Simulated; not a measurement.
Organic functional molecules: binding per atom (eV) at several levels, gas phase, relaxed structures. Binding counts from free atoms in the multiplicity of their measured ground term, without zero-point energy. A dash marks a value that wasn't run or was left out as unsound. The structures are stationary points that may keep the symmetry of their start.

| species | state | geometry | PBE-D4/def2-SVP | PBE-D4/def2-TZVP | r2SCAN-D4/def2-TZVP | PBE0-D4/def2-SVP | PBE0-D4/def2-TZVP |
| --- | --- | --- | --- | --- | --- | --- | --- |
| TTF (C6H4S4) | singlet | PBE0-D4/def2-SVP | 4.76 | 4.74 | 4.55 | 4.61 | 4.59 |
| TCNQ (C12H4N4) | singlet | PBE-D4/def2-SVP | 6.03 | 5.94 | 5.63 | 5.79 | 5.70 |
| BTBT (C14H8S2) | singlet | PBE-D4/def2-SVP | 5.68 | 5.60 | 5.40 | 5.55 | 5.47 |
| HAT-CN (C18N12) | singlet | r2SCAN-D4/def2-SVP | 6.55 | 6.43 | 6.00 | 6.23 | 6.11 |
| BODIPY (C13H15BF2N2) | singlet | PBE-D4/def2-SVP | 5.16 | 5.08 | 4.92 | 5.05 | 4.96 |
| perfluoropentacene (C22F14) | singlet | r2SCAN-D4/def2-SVP | 6.11 | 5.94 | – | 5.84 | 5.69 |
| PTCDA (C24H8O6) | singlet | PBE-D4/def2-SVP | 6.35 | 6.22 | 5.96 | 6.14 | 6.02 |
| 2,4,6-triphenyltriazine (C21H15N3) | singlet | r2SCAN-D4/def2-SVP | 5.62 | 5.53 | 5.33 | 5.49 | 5.40 |
| tetraphenylgermane (C24H20Ge) | singlet | PBE-D4/def2-SVP | 5.39 | 5.31 | 5.15 | 5.28 | 5.20 |
| tetraphenylethylene (C26H20) | singlet | PBE-D4/def2-SVP | 5.54 | 5.46 | 5.29 | 5.43 | 5.35 |
| BCP (C26H20N2) | singlet | PBE-D4/def2-SVP | 5.55 | 5.47 | 5.28 | 5.43 | 5.34 |
| 4CzIPN (C56H32N6) | singlet | PBE-D4/def2-SVP | 5.90 | 5.79 | – | 5.75 | 5.65 |
| COc1ccc(N(c2ccc(OC)cc2)c2ccc3c(c2)C2(c4ccccc4-c4ccccc42)c2cc(N(c4ccc(OC)cc4)c4ccc(OC)cc4)ccc2-3)cc1 (C53H42N2O4) | singlet | PBE-D4/def2-SVP | 5.49 | 5.40 | – | 5.36 | 5.27 |

Time and hardware: 147 timed runs behind this (inputs of 14 to 101 atoms) took 2.2 s to 3.2 min of wall time each (median 14 s), on 2 to 11 threads of various AMD EPYC and Arm Neoverse processors, plus one NVIDIA H100 GPU for 102 of the runs. The hosts and some GPUs were shared with other jobs. The program was a development build.
